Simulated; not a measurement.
Problem. Charge is removed step by step from the 6s level of neutral americium, starting from [Rn] 5f7 7s2. Code: a radial shooting solver on a logarithmic mesh with Libxc functionals. Model: scalar-relativistic Kohn-Sham, BLYP, spin-unpolarised, spherical densities, point nucleus. At the starting occupation the eigenvalue is -50.633 eV. Estimate the energy to remove one whole electron from this level, the eigenvalue at the end, and how far E(n) bends from a straight line.

Solution. Delta-SCF 55.833 eV; final eigenvalue -61.510 eV; the deviation from the straight line is -1.365 eV at 0.5 electron removed, the largest on the grid computed. Slater's transition state (half an electron removed) gives 55.818 eV. Integrating minus the eigenvalue over the occupation (Janak's theorem) gives 55.901 eV. In this scalar-relativistic scheme the density is built from large components alone, so the theorem holds only approximately. The mean slope of the eigenvalue, de/dn, is 10.9 eV per electron.

Timing: 9 timed runs behind this took 0.21 to 0.22 s of wall time each (median 0.21 s), on one thread (processor not recorded).
